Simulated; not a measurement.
Results of a calculation; reference values are marked as such.
Species: Pb. Configuration: [Hg] 6p2.

Level of theory: Dirac Kohn-Sham, B86b exchange with PBE correlation, spin-unpolarised, spherical densities, finite nucleus; open shells fill j = l - 1/2 first; Fermi nuclear charge, rms radius 5.5012 fm (a radial shooting solver on a logarithmic mesh with Libxc functionals).

Energy parts (hartree):
part                       energy
total                 -20924.1569
kinetic                24330.9996
electron-nucleus      -52939.8624
Hartree                 8076.3471
exchange-correlation    -391.6412

Orbitals (lengths in bohr, moments of r in powers of bohr; r(max) is where P^2 peaks):
orbital  occ.  eigenvalue (hartree)       <r^4>    r(max)
1s1/2       2             -3231.115   3.540e-07  0.009845
2s1/2       2             -577.4248  0.00005072   0.05738
2p1/2       2             -554.7623  0.00002987   0.04198
2p3/2       4             -474.2960  0.00004820   0.04969
3s1/2       2             -138.5670    0.001831    0.1615
3p1/2       2             -128.2815    0.001585    0.1504
3p3/2       4             -110.3283    0.002253    0.1660
3d3/2       4             -93.32951    0.001477    0.1289
3d5/2       6             -89.50880    0.001640    0.1331
4s1/2       2             -31.33913     0.04010    0.3628
4p1/2       2             -26.87591     0.04228    0.3603
4p3/2       4             -22.48211     0.05917    0.3919
4d3/2       4             -15.18971     0.06834    0.3832
4d5/2       6             -14.36956     0.07551    0.3927
5s1/2       2              -5.23801      0.9644    0.7901
4f5/2       6              -4.93168      0.1160    0.3477
4f7/2       8              -4.74679      0.1227    0.3522
5p1/2       2              -3.71436       1.311    0.8283
5p3/2       4              -2.89380       1.943    0.9053
5d3/2       4              -0.79526       6.414     1.055
5d5/2       6              -0.70068       7.624     1.087
6s1/2       2              -0.41307       61.77     1.976
6p1/2       2              -0.14739       225.8     2.428
6p3/2       0              -0.09693       453.9     2.812

The highest occupied level is 6p1/2 at -4.011 eV. The electron density at the nucleus is 2.737e+06 e/bohr^3. For comparison, the ionisation energy in NIST's Atomic Spectra Database is 7.417 eV (measured). In exact Kohn-Sham theory the highest level is minus the ionisation energy, but local and semilocal functionals leave it too shallow, through self-interaction and a potential that decays too fast; potentials with the right tail come closer. The density falls to 0.001 e/bohr^3 at r = 4.62 bohr. Summed over all electrons, <r^2> = 70.64 bohr^2, which gives a Langevin (diamagnetic) susceptibility term of -55.9 x 10^-6 cm^3/mol.

Beside tabulated values, note that spin-unpolarised runs miss the spin-polarisation part of the exchange energy of open shells.

The run behind this took 0.23 s of wall time on one thread (processor not recorded).
